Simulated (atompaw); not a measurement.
# Pseudopotential generation for phosphorus: PAW (atompaw), LDA (PW92), non-relativistic.

| Quantity | Value |
| --- | --- |
| Element | P (Z = 15) |
| Generator | atompaw 4.2.0.5 |
| Type | PAW |
| Functional | LDA (PW92) |
| Relativity | non-relativistic |
| Frozen core | [Ne] |
| Valence charge | 5 |
| Reference configuration | 3s2 3p3 |
| Partial waves | 3s (bound): rc 1.75 bohr; 3s channel at -0.65 Ry: rc 1.75 bohr; 3p (bound): rc 1.75 bohr; 3p channel at 0.8 Ry: rc 1.75 bohr; 3d channel at 0.5 Ry: rc 1.30 bohr |
| Local potential | ultrasoft scheme with l = 3 at 0 Ry, radius 1.40 bohr |
| Core correction | smooth core density matched at 1.50 bohr |
| Augmentation charge | besselshape compensation charge, radius 1.75 bohr; PAW radius 1.75 bohr; waves and projectors: custom rrkj gramschmidtortho |

What the tests gave:

| Property | Result |
| --- | --- |
| Cutoffs needed | 12 Ry and 21 Ry (the cutoffs (Ry, on a coarse ladder) from which the occupation-weighted sum of valence levels, in a spherical-Bessel basis at the reference potential, stays within 10 and 1 mRy of its value at 400 Ry) |
| Ghost test | no extra level below or beside the all-electron valence levels (s, p, d, f tested) (spherical-Bessel basis up to 400 Ry, 20 bohr box) |
| Lowest eigenvalue of the overlap operator | 0.41 (s channel) |
| Overlap eigenvalues printed by atompaw (projector basis) | 0.333, 0.47, 1.31, 5, 24.1 |
| Share of each valence orbital outside the PAW sphere | 3s 52 %, 3p 69 % |

Generation and tests took about 0.37 s on one core of a shared server CPU.
